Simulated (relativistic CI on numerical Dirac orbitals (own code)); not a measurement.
# Fm LII: computed level list

Method of calculation: Dirac-Coulomb-Breit CI, separate exchange-only KLI orbitals for each configuration, model QED, unscaled Slater integrals (own radial code, finite nucleus).

Configuration list (outside the closed core [Ar] 3d10): 4s2.4p6.4d10.4f3, 4s2.4p6.4d9.4f4, 4s2.4p6.4d10.4f2.5s, 4s2.4p5.4d10.4f4, 4s2.4p6.4d10.4f2.5p, 4s2.4p6.4d10.4f.5s2, 4s.4p6.4d10.4f4, 4s2.4p6.4d9.4f3.5s, 4s2.4p6.4d10.4f.5s.5p, 4s2.4p6.4d10.4f2.5d, 4s2.4p6.4d9.4f2.5s2, 4s2.4p6.4d10.4f2.6s, 4s.4p6.4d10.4f2.5s2. Levels of other configurations are missing.

The lowest level is 4s2.4p6.4d10.4f3 4I°_9/2, with 59 % of that term; Hund's rules for 4s2.4p6.4d10.4f3 give 4I° with J = 9/2, in agreement.

```
No.     Configuration  Term     J   E (eV)    %  Next component (%)  Landé g
  1  4s2.4p6.4d10.4f3   4I°   9/2    0.000   59              33 2H°    0.810
  2  4s2.4p6.4d10.4f3   2D°   3/2    8.820   43              34 4F°    0.795
  3  4s2.4p6.4d10.4f3   4G°   5/2   14.449   42              35 2F°    0.799
  4  4s2.4p6.4d10.4f3   4I°  11/2   21.455   87              12 2H°    0.975
  5  4s2.4p6.4d10.4f3   2G°   9/2   26.017   35              30 4I°    0.991
  6  4s2.4p6.4d10.4f3   2K°  13/2   28.930   54              34 4I°    1.001
  7  4s2.4p6.4d10.4f3   4F°   5/2   29.377   64              20 2D°    0.990
  8  4s2.4p6.4d10.4f3   4S°   3/2   29.724   37              32 4F°    1.269
  9  4s2.4p6.4d10.4f3   2G°   7/2   29.761   54              24 4F°    0.988
 10  4s2.4p6.4d10.4f3   2L°  15/2   33.017   45              42 2K°    1.020
 11  4s2.4p6.4d10.4f3   4G°   7/2   33.775   60              20 4F°    1.060
 12  4s2.4p6.4d10.4f3   4D°   1/2   36.464   63              37 2P°    0.235
 13  4s2.4p6.4d10.4f3   4D°   5/2   36.516   38              32 2D°    1.090
 14  4s2.4p6.4d10.4f3   4D°   3/2   36.611   43              36 2D°    1.043
 15  4s2.4p6.4d10.4f3   2I°  11/2   36.692   43              42 2H°    1.035
 16  4s2.4p6.4d10.4f3   2H°   9/2   39.681   37              26 2G°    1.068
 17  4s2.4p6.4d10.4f3   4I°  13/2   46.602   65              32 2K°    1.043
 18  4s2.4p6.4d10.4f3   2H°   9/2   51.068   41              33 4F°    1.070
 19  4s2.4p6.4d10.4f3   4F°   7/2   51.649   35              27 2G°    1.161
 20  4s2.4p6.4d10.4f3   4I°  15/2   52.060   50              42 2L°    1.073
 21  4s2.4p6.4d10.4f3   2H°  11/2   52.392   68              15 4G°    1.089
 22  4s2.4p6.4d10.4f3   4D°   7/2   53.431   32              30 2G°    1.152
 23  4s2.4p6.4d10.4f3   4S°   3/2   53.942   39              30 2D°    1.279
 24  4s2.4p6.4d10.4f3   2D°   5/2   56.509   68              21 4F°    1.169
 25  4s2.4p6.4d10.4f3   4G°   9/2   56.947   44              36 2H°    1.090
 26  4s2.4p6.4d10.4f3   2I°  11/2   58.747   37              37 4G°    1.088
 27  4s2.4p6.4d10.4f3   2P°   1/2   58.863   63              37 4D°    0.411
 28  4s2.4p6.4d10.4f3   2I°  13/2   59.535   86              14 2K°    1.049
 29  4s2.4p6.4d10.4f3   2L°  17/2   60.523  100                        1.051
 30  4s2.4p6.4d10.4f3   2D°   3/2   61.422   46              40 4D°    0.999
 31  4s2.4p6.4d10.4f3   2F°   5/2   63.080   49              30 4D°    0.978
 32  4s2.4p6.4d10.4f3   2F°   7/2   66.248   37              29 2G°    1.133
 33  4s2.4p6.4d10.4f3   2G°   9/2   68.204   76              16 2H°    1.078
 34  4s2.4p6.4d10.4f3   2F°   7/2   71.112   51              38 2G°    1.058
 35  4s2.4p6.4d10.4f3   2K°  15/2   73.659   51              37 4I°    1.092
 36  4s2.4p6.4d10.4f3   2G°   9/2   77.674   50              24 4F°    1.110
 37  4s2.4p6.4d10.4f3   2F°   5/2   79.932   43              43 2D°    1.040
 38  4s2.4p6.4d10.4f3   2H°  11/2   80.718   52              33 4G°    1.117
 39  4s2.4p6.4d10.4f3   2D°   3/2   81.044   44              38 2P°    1.101
 40  4s2.4p6.4d10.4f3   2F°   5/2   93.133   70              21 2D°    0.963
 41  4s2.4p6.4d10.4f3   2F°   7/2   96.501   64              21 2G°    1.109
 42   4s2.4p6.4d9.4f4    4H   9/2  337.918   22               14 2H    0.951
 43   4s2.4p6.4d9.4f4    4H   7/2  340.035   21               18 4G    0.832
 44   4s2.4p6.4d9.4f4    4I  11/2  342.877   20               16 2I    0.943
 45   4s2.4p6.4d9.4f4    6H   5/2  343.245   23               22 4G    0.742
 46   4s2.4p6.4d9.4f4    6G   3/2  344.587   40               31 4F    0.482
 47   4s2.4p6.4d9.4f4    4P   1/2  345.906   36               19 4D    1.690
 48   4s2.4p6.4d9.4f4    4D   3/2  347.341   19               16 4F    1.039
 49   4s2.4p6.4d9.4f4    4L  13/2  347.888   20               19 2K    0.946
 50   4s2.4p6.4d9.4f4    4D   5/2  348.653   17               16 4F    1.139
 51   4s2.4p6.4d9.4f4    4H   9/2  351.186   17               17 2G    1.029
 52   4s2.4p6.4d9.4f4    4F   7/2  355.256   16               15 4G    1.092
 53   4s2.4p6.4d9.4f4    6I  11/2  356.711   26               22 4H    1.088
 54   4s2.4p6.4d9.4f4    6H   9/2  359.771   23               15 4F    1.133
 55   4s2.4p6.4d9.4f4    6K  13/2  359.988   24               24 6I    1.071
 56   4s2.4p6.4d9.4f4    4I   9/2  361.078   31               15 2H    0.970
 57   4s2.4p6.4d9.4f4    6P   3/2  361.666   31               24 6D    1.832
 58   4s2.4p6.4d9.4f4    6F   7/2  362.051   20               19 4F    1.205
 59   4s2.4p6.4d9.4f4    6F   5/2  362.193   27               19 6D    1.312
 60   4s2.4p6.4d9.4f4    4K  15/2  363.040   21               19 6L    1.064
 61   4s2.4p6.4d9.4f4    4H   7/2  363.419   24               22 6G    0.906
 62   4s2.4p6.4d9.4f4    4G   5/2  363.710   24               23 6H    0.791
 63   4s2.4p6.4d9.4f4    4I  13/2  364.678   19               18 2I    1.060
 64   4s2.4p6.4d9.4f4    4K  11/2  364.904   37               12 2I    0.946
 65   4s2.4p6.4d9.4f4    4H   7/2  365.380   34               19 2G    0.911
 66   4s2.4p6.4d9.4f4    4L  17/2  365.749   25               19 4M    1.065
 67   4s2.4p6.4d9.4f4    4M  19/2  366.362   26               18 2M    1.050
 68   4s2.4p6.4d9.4f4    6G   5/2  366.697   28               20 4D    1.147
 69   4s2.4p6.4d9.4f4    2N  21/2  366.815   30               21 4M    1.042
 70   4s2.4p6.4d9.4f4    4G  11/2  367.163   19               14 4I    1.100
```

Energies count from the lowest computed level; ° marks odd parity.

The mean weight of the leading LS term, summed over parents, in these 70 levels is 41 %, and that of the leading jj configuration (from the same eigenvectors) 92 %, so jj coupling describes them better and the LS labels are nominal.

At this charge energies of transitions that change n are usually good to better than 1 %, and those within a shell (Δn = 0) to a few per cent.

LS names give the leading component of a level, which can be under half, so a name can repeat, a term be missing and a line seem to break the LS rules.

The calculation behind this took 1.3 s (wall time) on one thread (processor not recorded).
